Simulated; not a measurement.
Reactions of C2H7FSSi, SMILES `CC[SiH](F)S`.

Gas-phase electronic energies from the program, PBE0-D4/def2-TZVP geometries. CCSD(T)/CBS adds triple-zeta CCSD(T) − MP2 to the extrapolated MP2 energy (def2 sets, frozen cores). This one scheme is used for every species, atoms too. For atomizations the MP2-based limit and the directly extrapolated one differ by several kJ/mol either way, and by 10 to 25 for some Ge, Se and Sn compounds, so smaller differences from it don't rank the levels. Functionals use def2-TZVPP. B3LYP here is the variant with VWN-RPA as its local correlation; programs differ in this. Open shells (•) are unrestricted, without spin–orbit coupling. Spin–orbit coupling would lower the free atoms: a little for C, F, S, Si. def2 core potentials past Kr. Bonds to Br, I, Sn are less sure, by a few kJ/mol each and by 10 to 20 or more in all where they break to atoms, as the def2 sets lack core-valence functions. Scalar relativity is left out up to krypton. Each species was taken in one conformer, which may not be the lowest.

| reaction | CCSD(T)/CBS(def2) (kJ/mol) |
| --- | --- |
| `CC[SiH](F)S` → 2 C• + F• + 7 H• + S• + Si• | ? |
| `CC[SiH](F)S` + CH₃NH₂ → `CN[SiH](F)S` + `CC` | -69 |
| `CC[SiH](F)S` → `FCSC[SiH3]` | 342 |
| `CC[SiH](F)S` → `C[Si](C)(F)S` | -59 |
| `CC[SiH](F)S` + `CN=C(O)O` → `C/N=C(\O)OC` + `C[SiH](F)S` | ? |
| `CC[SiH](F)S` + `C=C[Si](N)(O)Cl` → `C=C[Si](N)(Cl)OC` + `C[SiH](F)S` | 42 |
| `CC[SiH](F)S` → `[SH]`• + `CC[SiH]F`• | ? |
| `CC[SiH](F)S` + `[F][SnH]([F])[I]` → `F[SiH](S)I` + `C[CH2][SnH]([F])[F]` | 29 |
| `CC[SiH](F)S` + HBr → `CC[SiH](F)Br` + H₂S | -39 |
| `CC[SiH](F)S` + H₂ → `C[SiH](F)S` + CH₄ | -79 |

(1) Fill in the missing values. (Best estimate.)

Largest T1 diagnostic: 0.013, for `C[CH2][SnH]([F])[F]`.

Answers

(1) The program gave: `CC[SiH](F)S` → 2 C• + F• + 7 H• + S• + Si•: +4464.1 kJ/mol; `CC[SiH](F)S` + `CN=C(O)O` → `C/N=C(\O)OC` + `C[SiH](F)S`: +33.9 kJ/mol; `CC[SiH](F)S` → `[SH]`• + `CC[SiH]F`•: +412.4 kJ/mol.

Wall times of runs on species here (2 to 15 atoms): PBE0-D4/def2-TZVPP single point (21 runs), 0.05 to 7 s each on 2 to 4 threads, plus one NVIDIA H100 GPU for 2 of the runs; PBE0-D4/def2-TZVP vibrational analysis (16 runs), 0.15 s to 5.1 min each on 2 to 4 threads. They ran on various AMD EPYC and Arm Neoverse processors (where recorded). Some hosts and some GPUs were shared, so the times are rough. The program was a development build.
